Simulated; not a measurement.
Reaction (cleavage of the Si–B bond): `CB[Si](F)(F)F` + `N=C=O` → `O=C=N[Si](F)(F)F` + `BC`

Isolated molecules relaxed with PBE0-D4/def2-TZVP; ΔE leaves out vibrations. CCSD(T)/CBS adds triple-zeta CCSD(T) − MP2 to the extrapolated MP2 energy (def2 sets, frozen cores). This one scheme is used for every species. Functionals use def2-TZVPP. HSE06 is defined as in plane-wave codes. One conformer a species, not always the lowest.

CCSD(T)/CBS gives -1.19 eV.

(1) Another level gave -1.19 eV. Which?
A. PBE-D4/def2-TZVPP
B. LDA (SPW92)/def2-TZVPP
C. HSE06-D4/def2-TZVPP
D. ωB97M-V/def2-TZVPP

Largest T1 diagnostic among the species: 0.018.

## Answers

(1) D. ωB97M-V -1.19, PBE-D4 -0.94, HSE06-D4 -1.08, LDA (SPW92) -1.00 eV.

From PBE to PBE0 (25 % exact exchange), in def2-TZVPP and without D4, ΔE moves by −0.14 eV. At CCSD(T), def2-SVP lies +0.05 eV from the extrapolated value and def2-TZVPP −0.01 eV. In def2-TZVPP, CCSD(T) changes the Hartree–Fock value by +0.29 eV (the triples alone add +0.04 eV) and MP2 changes it by +0.21 eV.

CCSD(T)/CBS has its own doubt, a few kJ/mol and more with outer-core shells, so smaller differences from it don't rank the levels.

Wall-clock times of runs on species here (4 to 10 atoms): PBE0-D4/def2-TZVPP single point (4 runs), 1.1 to 2.7 s each; CCSD(T)/def2-SVP single point (4 runs), 0.55 to 7 s each; wB97M-V/def2-TZVPP single point (4 runs), 3.8 to 11 s each; PBE0-D4/def2-TZVP vibrational analysis (4 runs), 16 s to 2.2 min each. They ran on 2 to 4 threads (processor not recorded). The program was a development build.
